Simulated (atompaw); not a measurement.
## How hard is this Cd (Z = 48) PAW (atompaw) potential?

atompaw 4.2.0.5 input, output lines left out:

```
Cd 48
GGA-PBE scalarrelativistic loggrid 1500 logderivrange -11 5 401
5 5 4 0 0 0
5 0 0.5
5 1 0
0 0 0
c
c
c
v
v
c
c
v
v
c
v
2
1.90 1.85 1.55 1.85
n
n
y
-1.5
n
custom polynom vanderbiltortho besselshape
bessel
1.40
1.90
1.45
1.90
1.90
1.90
```

The pseudo-atom Hamiltonian at the reference potential is diagonalised in spherical Bessel functions j_l(qr) that vanish at 20 bohr, with q² up to the cutoff. All-electron valence levels (Ry): 4s -8.7944, 5s -1.2568, 4p -5.9332, 5p -0.8013, 4d -1.8633.

Q: How do the lowest levels (Ry) of each channel move with the cutoff, and are there ghosts?

A:

```tsv
cutoff (Ry)	s #1	s #2	p #1	p #2	d #1	d #2	f #1	f #2	Σ f·Δε (mRy)
8	-6.9127	-1.1958	-1.1290	-0.3949	-0.7754	-0.2578	-0.1575	-0.0602	43498.1
18	-8.7461	-1.2563	-5.4109	-0.7999	-1.8067	-0.3390	-0.1577	-0.0605	3796.8
30	-8.7930	-1.2567	-5.9226	-0.8011	-1.8610	-0.3418	-0.1577	-0.0605	89.8
50	-8.7943	-1.2568	-5.9314	-0.8013	-1.8632	-0.3418	-0.1577	-0.0605	12.8
70	-8.7944	-1.2568	-5.9331	-0.8013	-1.8633	-0.3419	-0.1577	-0.0605	1.5
110	-8.7944	-1.2568	-5.9332	-0.8013	-1.8633	-0.3419	-0.1577	-0.0605	0.2
400	-8.7944	-1.2568	-5.9332	-0.8013	-1.8633	-0.3419	-0.1577	-0.0605	0.0
```

Result: no extra level below or beside the all-electron valence levels (s, p, d, f tested); 10 mRy is reached at 55 Ry and 1 mRy at 90 Ry.

Time and hardware: the atompaw run behind this needed 1.6 s on one thread (processor not recorded).
